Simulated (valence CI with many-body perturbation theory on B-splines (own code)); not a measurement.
Results of a calculation; reference values are marked as such.
Sensitivity of CI+MBPT for Rg⁷²⁺

Level of theory: relativistic CI+MBPT: three valence electrons over a frozen Dirac-Fock core [Kr], a basis of 6 s, 6 p, 5 d, 5 f, 1 g functions for each j, with the one-electron correlation potential Σ1, the two-electron term Σ2, the three-electron term Σ3, Breit, model QED; selected CI, second order for the rest, scaled by the run's own slope (own B-spline code, finite nucleus).

No measured spectrum was set against this ion. As an estimate, large intervals hold to a few tenths of a per cent, small ones and those within an open d or f shell to about a per cent. The list stops below the first excitations out of the core. Only levels of the ground parity were solved; by the run's estimate the other parity begins above the list, which can be wrong where configurations are misplaced. The start configuration was taken from a lighter ion of the sequence.

The reference run has the lowest level (4d3/2^3) J=3/2 and an ionisation energy of 5542.59 eV. Its largest variational space holds 2166 state functions.

Levels are named by their leading jj configuration (3d3/2^4 stands for four electrons in 3d with j = 3/2), which in mixed levels can hold well under half, so a name can repeat and another be missing. Letters in brackets count levels of one name in rising energy.

Changed runs:
A. core polarisation of operators on → off
B. Breit term on → off; QED terms on → off
C. box radius (bohr) 2.0456 → 1.13
D. scale of Σ1 1 → 0 (bad on purpose)

Excitation energies of the reference run in cm⁻¹, and shifts in cm⁻¹:

| Level | Reference | A | B | C | D |
| --- | --- | --- | --- | --- | --- |
| (4d3/2^2 4d5/2) J=5/2 [a] | 1185720 | 0 | +15969 | -0.2 | -2442 |
| (4d3/2^2 4d5/2) J=3/2 | 1215010 | 0 | +14929 | -0.2 | -2443 |
| (4d3/2^2 4d5/2) J=9/2 | 1242230 | 0 | +21145 | +0.4 | -2445 |
| (4d3/2^2 4d5/2) J=1/2 | 1247060 | 0 | +15592 | 0 | -2443 |
| (4d3/2^2 4d5/2) J=7/2 | 1247070 | 0 | +19350 | +0.3 | -2448 |
| (4d3/2^2 4d5/2) J=5/2 [b] | 1385170 | 0 | +15202 | +1.3 | -2458 |
| Ionisation energy (eV) | 5542.59 | 0 | +6.17 | +0.0015 | -3.35 |

No effect on these energies: A.

Timing: 5 timed runs behind this needed 67 to 77 s of wall time each (median 75 s), on one thread of Intel Xeon Platinum 8175M (Skylake/Cascade Lake). The hosts were shared, so the times are rough.
